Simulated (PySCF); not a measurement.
A PySCF script (with the pyscf-properties extension) for the NMR shieldings of `C=C[C@@H]1[SiH2]SCS[C@@H]1F`, C₅H₉FS₂Si, on a GFN2-xTB geometry:

```python
import basis_set_exchange as bse
import numpy as np
from pyscf import gto, dft
from pyscf.prop import nmr

atoms = """
C    -3.013329    0.153188    0.120687
C    -1.833372   -0.120853    0.644952
C    -0.530582    0.267306    0.026419
Si    0.276665   -1.264805   -0.797614
S     2.131909   -0.605765   -1.659779
C     2.801385    0.278326   -0.210926
S     1.847707    1.713077    0.351096
C     0.391861    0.869745    1.075446
F     0.818922   -0.097788    1.951070
H    -3.930202   -0.159514    0.589003
H    -3.108893    0.701161   -0.802248
H    -1.755118   -0.674601    1.570582
H    -0.702844    1.037455   -0.731587
H    -0.528240   -1.696122   -1.924850
H     0.555291   -2.287821    0.204338
H     2.907999   -0.414891    0.619993
H     3.772237    0.668164   -0.504884
H    -0.110155    1.640053    1.672367
"""
names = dict.fromkeys(["C", "Si", "S", "F", "H"], "pcSseg-1")
basis = {el: gto.basis.parse(bse.get_basis(n, elements=[el], fmt="nwchem")) for el, n in names.items()}
mol = gto.M(atom=atoms, basis=basis, charge=0, verbose=0)
mf = dft.RKS(mol, xc="PBE0")
mf.grids.level = 2
mf.grids.alignment = dft.numint.BLKSIZE   # the property module wants whole blocks of grid points
mf.conv_tol = 1e-9
mf.kernel()

calc = nmr.RKS(mf)   # GIAO
C = mf.mo_coeff
Co = C[:, mf.mo_occ > 0]
resp = mf.gen_response(singlet=True, hermi=2)
def vind(x):   # induced exchange potential for any number of trial vectors
    d = np.einsum("pi,xij,qj->xpq", C, 2 * x.reshape(-1, C.shape[1], Co.shape[1]), Co, optimize=True)
    return np.einsum("xpq,pi,qj->xij", resp(d - d.transpose(0, 2, 1)), C, Co, optimize=True).ravel()
mo1, _ = nmr.rhf.solve_mo1(calc, with_cphf=vind)
sigma = calc.kernel(mo1)
for i, s in enumerate(sigma):   # ppm
    print("%2d %-2s %9.2f" % (i, mol.atom_pure_symbol(i), np.trace(s) / 3))
```

Task: What does it print?

Result: 
```
 0 C      63.48
 1 C      43.06
 2 C     142.51
 3 Si    384.31
 4 S     603.87
 5 C     152.80
 6 S     396.14
 7 C      83.92
 8 F     365.01
 9 H      26.31
10 H      26.31
11 H      25.64
12 H      29.25
13 H      27.35
14 H      26.43
15 H      27.00
16 H      28.25
17 H      25.83
```

These numbers come from an equivalent density-fitted implementation of the same equations, which agrees with the script to about 0.01 ppm for H and up to a few tenths of a ppm for heavy atoms, so last digits may differ.

Task: Turn these shieldings into chemical shifts. Shifts are taken against calculated references (same method and geometry level): ¹³C (186.93 ppm), ²⁹Si (349.16 ppm), ¹H (31.72 ppm) vs TMS; ³³S (503.73 ppm) against CS2; ¹⁹F (170.95 ppm) vs CFCl3.

Result: Averaging equivalent atoms: C 1: 143.9; C 0: 123.4; C 7: 103.0; C 2: 44.4; C 5: 34.1; Si 3: -35.2; S 6: 108; S 4: -100; F 8: -194.1; H 11: 6.08; H 17: 5.89; H 9: 5.41; H 10: 5.41; H 14: 5.29; H 15: 4.72; H 13: 4.37; H 16: 3.47; H 12: 2.46 ppm. Unscaled 19F shifts against computed CFCl3 carry errors that often reach 10 to 50 ppm.

Size and cost of the density-fitted run: 219 basis functions, 39 s wall time on 1 thread of an Intel Xeon 6975P-C, shared host; peak memory 1.1 GiB.
